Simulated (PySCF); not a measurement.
# How methods differ on the ionisation energy of Pu⁷⁰⁺

Pu⁷⁰⁺ [Ar] 3d6 (5D) → Pu⁷¹⁺ [Ar] 3d5 (6S), as a difference of total energies. Computed with PySCF 2.14 in an even-tempered Gaussian basis (17 s from 23 bohr⁻², ratio 2.5; 13 p from 30 bohr⁻², ratio 2.5; 7 d from 30 bohr⁻², ratio 2.5; 4 f from 110 bohr⁻², ratio 2.7; 3 g from 170 bohr⁻², ratio 2.7), with the spin-free X2C one-electron Hamiltonian (Gaussian nucleus). Correlated levels: outer shells: [Ne] frozen; virtual orbitals above 40 to 60 times the deepest correlated orbital energy dropped. The calculations carry no spin-orbit coupling.

| method | ionisation energy (eV) |
| --- | --- |
| UHF | 8608.0 |
| MP2 (outer shells) | 8609.3 |
| SCS-MP2 (outer shells) | 8609.5 |
| CCSD (outer shells) | 8609.2 |
| CCSD(T) (outer shells) | 8609.2 |

Spin-orbit coupling is strong in these open shells (close to jj coupling). The scalar numbers leave it out and a first-order estimate fails, so it can dominate the gap to the real levels.

Breit and QED terms and the two-electron picture change are absent.

For comparison: 8540 ± 60 eV (theoretical estimate listed by NIST; NIST Atomic Spectra Database, ionization energies).
